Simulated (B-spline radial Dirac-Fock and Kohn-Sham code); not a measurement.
**Ra⁴⁺: non-radiative channels of the 3s vacancy**

System: Ra⁴⁺, configuration [Xe] 4f14 5d10 6s2 6p4.

Calculated with a B-spline atomic structure program, using independent-particle radiative and Coulomb Auger rates from relativistic LDA hole-state orbitals, with Dirac-Fock energies. Kinetic energies are configuration averages from the vacuum level; the two-hole energies are estimated from single-hole states.

```csv
transition,kinetic energy (eV),width (meV),share (%)
M1-M2O1,7.22,281,1.5
M1-M3N3,60.86,991,5.2
M1-M2O2,66.85,290,1.5
M1-M2O3,–,364,1.9
M1-M2O5,203.7,253,1.3
M1-M4N1,266.3,518,2.7
M1-M3N4,302.6,261,1.4
M1-M3N5,337.1,546,2.9
M1-M5N1,409.2,714,3.8
M1-M3N6,657.4,4030,21.3
M1-M3N7,666.6,4930,26.1
M1-M3O1,705.7,231,1.2
M1-M3O2,764.8,230,1.2
M1-M5N4,985.6,258,1.4
M1-M5N5,1021.0,354,1.9
M1-M5N7,1351.0,350,1.9
```

A dash stands for an energy that rests on an unreliable hole state.

Coster-Kronig rates are the weakest part of this model and often come out 1.5 to 2.5 times too large. The listed channels hold 77 % of the non-radiative rate. Summed by principal shells, of 18.9 eV in all: MMN 76.6 %, MMO 13.9 %, MNN 6.2 %, MNO 1.5 %, MMP 1.5 %.
